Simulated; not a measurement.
The same ligand exchange along the group B, Al, In.

Computed with an electronic-structure code on PBE0-D4/def2-TZVP structures; ΔE is electronic, products minus reactants. CCSD(T)/CBS adds triple-zeta CCSD(T) − MP2 to the extrapolated MP2 energy (def2 sets, frozen cores). This one scheme is used for every species. Functionals use def2-TZVPP. def2 core potentials past Kr. For In outer-core shells are correlated without core-valence functions, which leaves a few kJ/mol of doubt a bond. One conformer a species, not always the lowest.

| reaction | ωB97X-V (kcal/mol) | PBE0-D4 (kcal/mol) | CCSD(T)/CBS(def2) (kcal/mol) |
| --- | --- | --- | --- |
| `NB(F)F` + ethanol → `CCOB(F)F` + NH₃ | -4.9 | -4.1 | -5.5 |
| `[NH2][Al]([F])[F]` + ethanol → `CC[O][Al]([F])[F]` + NH₃ | -8.6 | -8.1 | -8.8 |
| `[NH2][In]([F])[F]` + ethanol → `CC[O][In]([F])[F]` + NH₃ | -1.5 | -1.0 | -2.3 |

Largest T1 diagnostic: 0.017, for `CC[O][In]([F])[F]`.

Wall-clock times of runs on species here: PBE0-D4/def2-TZVP vibrational analysis (8 runs), 7.5 s to 4.2 min each. They ran on 2 to 4 threads of various AMD EPYC and Arm Neoverse processors (where recorded). Some shared hosts; development build.
